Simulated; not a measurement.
Problem. Numerical settings for neutral oganesson, [Rn] 5f14 6d10 7s2 7p6. All-electron calculation, Dirac Kohn-Sham, PBE, spin-unpolarised, spherical densities, finite nucleus; Fermi nuclear charge, rms radius 6.14 fm (estimated from 0.836 A^(1/3) + 0.57 fm). Program: a radial shooting solver on a logarithmic mesh with Libxc functionals. The defaults (mesh step 0.008 in ln r, mesh end at 40 bohr or more with all orbitals vanishing there, Anderson mixing 0.5 over 9 steps, residual threshold near 1e-9 with the energy settled to 1e-9 hartree or 1e-11 of itself, here a cap of 92 iterations) give E = -54842.363 hartree and 7p3/2 at -5.494 eV in 14 iterations. Run on one thread of a shared host, so times are rough (Arm Neoverse N1): 0.29 s of CPU time, 0.29 s wall, 14 iterations on 2440 mesh points. One setting is changed at a time: mesh step in ln r 0.2; mesh step in ln r 0.02; mesh step in ln r 0.12; mesh end (bohr) 400; mesh end (bohr) 12; residual threshold 1e-16; residual threshold 0.01; mixing 1; linear mixing, mixing 0.2; linear mixing, mixing 1; mixing history 2; iteration cap 3. Which runs fail to converge, and which converge to a wrong energy?

Solution. Not converged within the cap: mesh step in ln r 0.2; mesh step in ln r 0.12; residual threshold 1e-16; linear mixing, mixing 1; iteration cap 3. No run marked as converged misses the energy by more than 1 mhartree.
